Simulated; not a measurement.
All-electron atom: Ar10+ in [He] 2s1 2p5 (not the ground configuration).

Calculated with a radial shooting solver on a logarithmic mesh with Libxc functionals: scalar-relativistic Kohn-Sham, BLYP, spin-polarised, spherical densities, finite nucleus; open shells are filled with parallel spins first; Fermi nuclear charge, rms radius 3.4274 fm.

Energy parts (eV):
part                      energy
total                 -12865.130
kinetic                12943.554
electron-nucleus      -28189.079
Hartree                 3002.601
exchange-correlation    -622.206

Orbitals (lengths in bohr, moments of r in powers of bohr):
orbital  occ.  eigenvalue (eV)  <1/r>
1s up       1        -3451.747  17.72
1s down     1        -3446.296  17.72
2s up       1        -577.1063  3.762
2s down     0        -566.0728  3.740
2p up       3        -517.3336  3.673
2p down     2        -506.2870  3.662

The highest occupied level is 2p down at -506.29 eV. The configuration is held as typed, so some empty levels lie below it. The spin density at the nucleus is 180.9 e/bohr^3 (1s -0.1, 2s 181.0). Summed over all electrons, <r^2> = 0.9470 bohr^2, which gives a Langevin (diamagnetic) susceptibility term of -0.75 x 10^-6 cm^3/mol. The electron density at the nucleus is 4192 e/bohr^3 (large components only). Spin moment in Bohr magnetons: 2.

The calculation behind this took 0.09 s on one thread (processor not recorded).
